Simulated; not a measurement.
Stepwise reaction of `C[Si](O)(Cl)Cl` with water, as a gas-phase model of exchange steps in deposition or etching. ΔE in kJ/mol; ΔG adds harmonic PBE0-D4 terms to CCSD(T)/CBS, at 1 bar.

Computed with an electronic-structure code on PBE0-D4/def2-TZVP structures; ΔE is electronic, products minus reactants. CCSD(T)/CBS is the MP2 limit (def2-TZVPP, def2-QZVPP) plus CCSD(T) − MP2 in def2-TZVPP, frozen cores. This one scheme is used for every species. Functionals use def2-TZVPP. B3LYP here is the variant with VWN-RPA as its local correlation; programs differ in this. One conformer a species, not always the lowest.

```json
{"step": "2", "reaction": "`C[Si](O)(O)Cl` + H₂O → `C[Si](O)(O)O` + HCl", "PBE-D4": "5.9", "B3LYP-D4": "-2.1", "ωB97M-V": "-1.1", "CCSD(T)/CBS": "-0.3", "ΔG(600 K)": "-3.7"}
```

Task: Give the row of step 1, `C[Si](O)(Cl)Cl` + H₂O → `C[Si](O)(O)Cl` + HCl. (Estimate.)

Result: The calculation gave: 
```json
{"step": "1", "reaction": "`C[Si](O)(Cl)Cl` + H₂O → `C[Si](O)(O)Cl` + HCl", "PBE-D4": "-0.8", "B3LYP-D4": "-8.6", "ωB97M-V": "-7.7", "CCSD(T)/CBS": "-5.7", "ΔG(600 K)": "-10.5"}
```

Task: By hand: ΔE of the 2 steps together at CCSD(T)/CBS.

Result: (-5.7) + (-0.3) = -6.0 kJ/mol, or -3.0 kJ/mol a step.

In ΔE each step is higher than the one before. ΔG lies between -10.5 and -3.7 kJ/mol a step. PBE-D4 differs from CCSD(T)/CBS by 4.9 to 6.2 kJ/mol a step. Only this route is followed, and other bonds may react first. Isolated molecules leave out the surface, adducts and barriers. Largest T1 diagnostic: 0.011.

Wall times of runs on species here (2 to 11 atoms): PBE-D4/def2-TZVPP single point (5 runs), 0.25 to 2.6 s each; PBE0-D4/def2-TZVP vibrational analysis (5 runs), 0.8 s to 2.1 min each. They ran on 2 to 4 threads of AMD EPYC 9R45 or Arm Neoverse V1 (where recorded). Some hosts were shared, so the times are rough. The program was a development build.
